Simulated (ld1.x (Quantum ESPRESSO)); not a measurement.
# Pseudopotential generation for americium (Am): TM, PBEsol, fully relativistic.

ld1.x (Quantum ESPRESSO) 7.5 input, shortened:

```
&input
   title='Am', zed=95., rel=2, dft='PBESOL', iswitch=3,
   config='[Rn] 5f7 6d1 7s1 7p0', rel_dist='average'
 /
 &inputp
   pseudotype=2, tm=.true., lloc=0,
   nlcc=.true., rcore=0.60
 /
4
6P  2  1   6.00   0.00  2.90  2.90  0.0
6D  3  2   1.00   0.00  2.45  2.45  0.0
5F  4  3   7.00   0.00  1.00  1.00  0.0
6S  1  0   2.00   0.00  2.05  2.05  0.0
 &test
   configts(1)='5f7 6s2 6p6 6d1 7s1 7p0'
 /
```

Open shells are filled in proportion to 2j + 1 (rel_dist='average').

Occupied shells without a wave of their own: 7s. They enter only through the test configuration that unscreens the potential, and ld1.x also counts them in the model core charge.

All-electron outer shells of the reference configuration (PBEsol, scalar-relativistic, ld1.x):

```csv
shell,level (eV),outermost node (bohr),outermost maximum (bohr)
5p,-232.30,0.39,0.67
5d,-110.72,0.41,0.75
6s,-50.43,0.73,1.26
6p,-22.47,0.83,1.52
7s,-3.77,1.66,3.43
5f,-2.14,0.41,0.96
6d,-1.02,1.01,2.48
7p,-0.93,2.16,5.25
```

Tests: 5f7 6s2 6p6 6d0 7s2 7p0; 5f7 6s2 6p6 6d0 7s1 7p0; 5f7 6s2 6p6 6d0 7s0 7p0; 5f6 6s2 6p6 6d0 7s2 7p0; 5f7 6s2 6p6 6d0 7s0 7p1; 5f7 6s2 6p5 6d0 7s2 7p0; 5f6 6s2 6p6 6d1 7s1 7p0. Which has the largest error in its energy relative to the reference configuration, and how large is it?

5f7 6s2 6p6 6d0 7s0 7p0, with -1682 meV (all-electron minus pseudo) on +15.55 eV.

An occupied level of the Bessel-basis test differs from the generator's by 1.05 Ry, so cutoffs and ghosts were not judged. The potential misses its own reference levels by up to 0.7 eV. ld1.x takes every shell without a wave as core, so the model core holds the 7s electrons as well and exchange and correlation see them twice. This cancels in the reference configuration, but the file is broken for other ones, and its errors say nothing about a proper core correction.

Time and hardware: the calculation behind this took 3.3 s of wall time on one thread (processor not recorded).
